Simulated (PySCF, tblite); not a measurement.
Isomers of C2H10SSi2, one GFN2-xTB conformer each. Single-point energies are computed at PBE0/pcSseg-1 (PySCF, gas phase, no added dispersion term), electronic only.

Question: Rank them by PBE0/pcSseg-1 energy, lowest first (kJ/mol).
A. `[CH3:1][SiH2:2][Si@H:3]([CH3:4])[SH:5]` with C1–Si2–Si3–C4 -57°, Si2–Si3–S5–H 61°
B. `[CH3:1][CH2:2][SiH2:3][S:4][SiH3:5]` with C1–C2–Si3–S4 180°, C2–Si3–S4–Si5 180°
C. `[CH3:1][SiH2:2][S:3][CH2:4][SiH3:5]` with C1–Si2–S3–C4 -172°, Si2–S3–C4–Si5 -89°
D. `[CH3:1][C@H:2]([SiH3:3])[SiH2:4][SH:5]` with C1–C2–Si4–S5 58°, C2–Si4–S5–H 52°
E. `[CH3:1][S:2][SiH2:3][CH2:4][SiH3:5]` with C1–S2–Si3–C4 -179°, S2–Si3–C4–Si5 71°

Answer: B (0.0), A (4.2), E (61.7), D (62.1), C (71.0).

Neighbours about 10 kJ/mol apart or less (CC[SiH2]S[SiH3] and C[SiH2][Si@H](C)S; CS[SiH2]C[SiH3] and C[C@H]([SiH3])[SiH2]S; C[C@H]([SiH3])[SiH2]S and C[SiH2]SC[SiH3]) can change places with a better method, another conformer or zero-point energy. GFN2-xTB itself gives, in the same order: 0.0, 130.0, 107.6, 94.0, 106.6. Both levels put the same isomer lowest; measured from each level's own lowest isomer, the values differ by up to 125.8 kJ/mol (C[SiH2][Si@H](C)S: 130.0 against 4.2).

Question: Which frontier levels, dipoles and rotational constants go with these structures?

Answer: 
| SMILES | HOMO (eV, PBE0/pcSseg-1) | LUMO (eV) | dipole (D) | A, B, C (MHz) |
| --- | --- | --- | --- | --- |
| CC[SiH2]S[SiH3] | -7.18 | 0.00 | 1.43 | 8208, 924.8, 856.1 |
| C[SiH2][Si@H](C)S | -6.99 | -0.27 | 2.55 | 3594, 1257, 1010 |
| CS[SiH2]C[SiH3] | -6.73 | 0.13 | 1.46 | 5006, 1076, 968.9 |
| C[C@H]([SiH3])[SiH2]S | -7.29 | 0.23 | 2.06 | 3186, 1365, 1256 |
| C[SiH2]SC[SiH3] | -6.62 | 0.05 | 1.26 | 5382, 1061, 976.9 |

Question: What happens when harmonic zero-point energies from GFN2-xTB frequencies are added?

Answer: 
```
               SMILES  ZPE (kJ/mol)  electronic (kJ/mol)  with ZPE (kJ/mol)
      CC[SiH2]S[SiH3]         283.0                  0.0                0.0
    C[SiH2][Si@H](C)S         280.5                  4.2                1.7
      CS[SiH2]C[SiH3]         277.0                 61.7               55.7
C[C@H]([SiH3])[SiH2]S         273.3                 62.1               52.3
      C[SiH2]SC[SiH3]         276.9                 71.0               64.9
```

The zero-point energies span 9.7 kJ/mol. The lowest isomer stays, but the order above it changes.

Wall-clock times with 15 atoms in the input, where recorded: PBE0/pcSseg-1 NMR shielding in PySCF (5 runs), 42 to 58 s each. They ran on one thread of Arm Neoverse N1 or Intel Xeon at 2.5 GHz (where recorded). Each time covers all that its run computed. Some hosts were shared, so the times are rough.
